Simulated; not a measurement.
Reactions of AlH₈NOSi₂, SMILES `[NH2][AlH][O][SiH2][SiH3]`.

Program: an electronic-structure code. Geometries: PBE0-D4/def2-TZVP. ΔE: electronic, gas phase. CCSD(T)/CBS is the MP2 limit (def2-TZVPP, def2-QZVPP) plus CCSD(T) − MP2 in def2-TZVPP, frozen cores. This one scheme is used for every species. Functionals use def2-TZVPP. B3LYP here is the variant with VWN-RPA as its local correlation; programs differ in this. For Br, Se outer-core shells are correlated without core-valence functions, which leaves a few kJ/mol of doubt a bond. Scalar relativity is left out up to krypton. Each species was taken in one conformer, which may not be the lowest. Close contacts that the SMILES don't draw, and that count in the energies: Br···Al 2.84 Å in `[NH2][AlH][CH2]Br`.

| reaction | MP2/CBS(def2) (kcal/mol) | B3LYP-D4 (kcal/mol) | CCSD(T)/CBS(def2) (kcal/mol) |
| --- | --- | --- | --- |
| `[NH2][AlH][O][SiH2][SiH3]` + `BS` → `B[S][AlH][NH2]` + `O[SiH2][SiH3]` | 14.4 | 16.7 | 15.0 |
| `[NH2][AlH][O][SiH2][SiH3]` + HBr → `[SiH3][SiH2]Br` + `[NH2][AlH][OH]` | 1.3 | 4.4 | 2.7 |
| `[NH2][AlH][O][SiH2][SiH3]` + `C=C[SiH3]` → `C=C([SiH3])[SiH2][SiH3]` + `[NH2][AlH][OH]` | 22.7 | 24.4 | 23.5 |
| `[NH2][AlH][O][SiH2][SiH3]` + `CC[SiH3]` → `C[CH]([SiH3])[AlH][NH2]` + `O[SiH2][SiH3]` | 39.1 | 40.2 | 39.0 |
| `[NH2][AlH][O][SiH2][SiH3]` + `BNC=C` → `BN(C=C)[SiH2][SiH3]` + `[NH2][AlH][OH]` | 16.8 | 19.7 | 17.8 |
| `[NH2][AlH][O][SiH2][SiH3]` + HBr → `[NH2][AlH][Br]` + `O[SiH2][SiH3]` | -1.9 | 0.5 | -1.2 |
| `[NH2][AlH][O][SiH2][SiH3]` + H₂Se → `[SiH3][SiH2][SeH]` + `[NH2][AlH][OH]` | 8.3 | 11.3 | 9.5 |
| `[NH2][AlH][O][SiH2][SiH3]` + `F[SiH2]C[SiH2]Cl` → `[NH2][AlH][CH2][SiH2]Cl` + `F[SiH2]O[SiH2][SiH3]` | 5.8 | 5.7 | 5.8 |
| `[NH2][AlH][O][SiH2][SiH3]` + `CBr` → `[NH2][AlH][CH2]Br` + `O[SiH2][SiH3]` | 38.8 | 39.4 | 38.3 |
| `[NH2][AlH][O][SiH2][SiH3]` + `OBO` → `OBO[SiH2][SiH3]` + `[NH2][AlH][OH]` | 5.5 | 6.3 | 5.6 |

Largest T1 diagnostic: 0.015, for `BS`.

Wall times of runs on species here (2 to 16 atoms): PBE0-D4/def2-TZVPP single point (23 runs), 0.5 to 12 s each on 2 to 4 threads, plus one NVIDIA H100 GPU for 2 of the runs; PBE0-D4/def2-TZVP vibrational analysis (17 runs), 3.5 s to 3 min each on 2 to 4 threads, plus one NVIDIA H100 GPU for one of the runs. They ran on various AMD EPYC, Arm Neoverse and Intel Xeon processors (where recorded). Some hosts and some GPUs were shared, so the times are rough. The program was a development build.
